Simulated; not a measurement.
Computed with an electronic-structure code on PBE0-D4/def2-TZVP structures; ΔE is electronic, products minus reactants. CCSD(T)/CBS adds triple-zeta CCSD(T) − MP2 to the extrapolated MP2 energy (def2 sets, frozen cores). DFT in def2-TZVPP. B3LYP here is the variant with VWN-RPA as its local correlation; programs differ in this. HSE06 is defined as in plane-wave codes. One conformer a species, not always the lowest.

Reaction (isomerisation): `CS[Si]O[SiH3]` → `O[Si]1(S)C[SiH2]1`

`CS[Si]O[SiH3]`:

Z-matrix (Å, degrees):
```
C
S 1 1.812
H 1 1.089 2 108.7
H 1 1.088 2 110.3 3 -120.5
H 1 1.089 2 108.6 3 119.0
Si 2 2.139 1 108.5 3 119.6
O 6 1.654 2 101.9 1 -0.0
Si 7 1.647 6 140.1 2 -179.8
H 8 1.483 7 108.6 6 119.5
H 8 1.483 7 108.6 6 -121.2
H 8 1.486 7 110.4 6 -0.9
```

`O[Si]1(S)C[SiH2]1`:

Cartesian coordinates in Å:
```
O -0.522 1.889 0.832
Si 0.288 0.595 0.227
S 2.257 1.021 -0.444
C -0.776 -0.505 -0.830
Si -0.196 -1.545 0.689
H -0.106 2.353 1.561
H 1.871 1.883 -1.404
H -1.844 -0.290 -0.848
H -0.408 -0.801 -1.810
H 0.724 -2.673 0.409
H -1.289 -1.926 1.617
```

Task: Is it downhill or uphill in electronic energy at CCSD(T)/CBS, and by how much? (Best estimate.)

Result: the program gave: Uphill: ΔE = +85.6 kJ/mol.

Task: What do these levels give: PBE0-D4, B3LYP-D4, HSE06-D4, ωB97M-V, revPBE, SCS-MP2/def2-TZVPP? (Best estimate.)

Result: Computed: PBE0-D4 63.5, B3LYP-D4 101.3, HSE06-D4 63.5, ωB97M-V 91.3, revPBE 69.2, SCS-MP2/def2-TZVPP 95.6 kJ/mol.

Largest T1 diagnostic among the species: 0.014.

Leaving LDA and LC-ωPBE aside and taking each functional with its dispersion term where it has one, the values, not all of them listed here, spread over 43.5 kJ/mol, from PBE0-D4 to BLYP-D4. LDA lies −13.9 kJ/mol from PBE without D4. At CCSD(T), def2-SVP lies +18.5 kJ/mol from the extrapolated value and def2-TZVPP +3.2 kJ/mol.

Wall-clock times of runs on species here (11 atoms): BLYP-D4/def2-TZVPP single point (2 runs), 1.6 to 2.6 s each; PBE0-D4/def2-TZVPP single point (2 runs), 2.9 to 3.8 s each; B3LYP-D4/def2-TZVPP single point (2 runs), 4.4 to 6.5 s each; B97M-V/def2-TZVPP single point (2 runs), 6 to 11 s each; PBE0-D4/def2-TZVP relaxation (2 runs), 46 s to 2.3 min each; PBE0-D4/def2-TZVP vibrational analysis (2 runs), 2.1 to 2.9 min each. They ran on 4 threads of Arm Neoverse V2 or Intel Xeon Platinum 8488C. The hosts were shared with other jobs. The program was a development build.
